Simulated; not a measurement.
Results at the PBE0-D4/def2-TZVP geometry: LUMO energy (B3LYP/def2-TZVPP) -1.07 eV; LUMO energy (PBE0/def2-TZVPP) -0.81 eV; HOMO–LUMO gap (B3LYP/def2-TZVPP) 4.71 eV.

Each molecule was computed in one conformer, which needn't be the lowest.

(1) Which molecule gave them?
A. `[CH3][In]([F])[SeH]`
B. `C[N](C)[InH2]`
C. `O=C=[N][In]([F])[F]`
D. `C[N](C)[InH][OH]`

## Answers

(1) D. The others give `[CH3][In]([F])[SeH]`: -1.62, -1.30, 5.47; `O=C=[N][In]([F])[F]`: -3.46, -3.08, 5.59; `C[N](C)[InH2]`: -1.46, -1.21, 4.32.

B3LYP here is the variant with VWN-RPA as its local correlation; programs differ in this.

Wall times of runs on species here: PBE0-D4/def2-TZVP vibrational analysis (4 runs), 60 s to 2.3 min each. They ran on 2 to 4 threads of AMD EPYC 7R13 or Arm Neoverse V1 (where recorded), plus one NVIDIA H100 GPU for one of the runs. Some shared hosts and GPUs; development build.
